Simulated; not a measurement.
Results of a calculation; reference values are marked as such.
Species: Ac4+. Configuration: [Xe] 4f14 5d9 6s2 6p6 (not the ground configuration).

Code: a radial shooting solver on a logarithmic mesh with Libxc functionals. Model: scalar-relativistic Kohn-Sham, BLYP, spin-polarised, spherical densities, finite nucleus; open shells are filled with parallel spins first (spin-orbit coupling, left out, can overturn this in heavy ions); Fermi nuclear charge, rms radius 5.6697 fm.

Energy parts (Ry):
total: -51374.6731
kinetic: 59575.6715
electron-nucleus: -129060.0180
Hartree: 18998.2599
exchange-correlation: -888.5866

Orbitals (lengths in bohr, moments of r in powers of bohr):
\begin{tabular}{lrrrr}
orbital & occ. & eigenvalue (Ry) & <r^4> & <r> \\ \hline
1s up & 1 & -7867.499 & 2.334e-07 & 0.01433 \\
1s down & 1 & -7867.499 & 2.334e-07 & 0.01433 \\
2s up & 1 & -1455.268 & 0.00003247 & 0.06021 \\
2s down & 1 & -1455.254 & 0.00003247 & 0.06021 \\
2p up & 3 & -1223.403 & 0.00002863 & 0.05562 \\
2p down & 3 & -1223.392 & 0.00002863 & 0.05562 \\
3s up & 1 & -365.3209 & 0.001149 & 0.1553 \\
3s down & 1 & -365.3151 & 0.001149 & 0.1553 \\
3p up & 3 & -300.3505 & 0.001339 & 0.1588 \\
3p down & 3 & -300.3442 & 0.001339 & 0.1588 \\
3d up & 5 & -240.8989 & 0.001031 & 0.1442 \\
3d down & 5 & -240.8888 & 0.001031 & 0.1442 \\
4s up & 1 & -93.14531 & 0.02372 & 0.3378 \\
4s down & 1 & -93.13255 & 0.02372 & 0.3378 \\
4p up & 3 & -71.87955 & 0.03251 & 0.3625 \\
4p down & 3 & -71.86768 & 0.03250 & 0.3625 \\
4d up & 5 & -49.44142 & 0.04152 & 0.3772 \\
4d down & 5 & -49.42760 & 0.04148 & 0.3772 \\
4f up & 7 & -25.29872 & 0.05158 & 0.3785 \\
4f down & 7 & -25.28323 & 0.05145 & 0.3783 \\
5s up & 1 & -22.41666 & 0.4505 & 0.7121 \\
5s down & 1 & -22.35499 & 0.4498 & 0.7117 \\
5p up & 3 & -15.95468 & 0.7371 & 0.8001 \\
5p down & 3 & -15.88507 & 0.7377 & 0.8000 \\
5d up & 5 & -8.89035 & 1.559 & 0.9465 \\
5d down & 4 & -8.82156 & 1.572 & 0.9477 \\
6s up & 1 & -5.64232 & 9.817 & 1.540 \\
6s down & 1 & -5.61909 & 9.917 & 1.545 \\
6p up & 3 & -3.98390 & 20.17 & 1.835 \\
6p down & 3 & -3.97174 & 20.36 & 1.840 \\
\end{tabular}

The highest occupied level is 6p down at -54.038 eV. Summed over all electrons, <r^2> = 48.15 bohr^2, which gives a Langevin (diamagnetic) susceptibility term of -38.1 x 10^-6 cm^3/mol. The spin density at the nucleus is -1.89 e/bohr^3 (1s -0.35, 2s -3.02, 3s 0.23, 4s 3.04, 5s -12.30, 6s 10.51).

Cost: the calculation behind this took 0.36 s of wall time on one thread (processor not recorded).
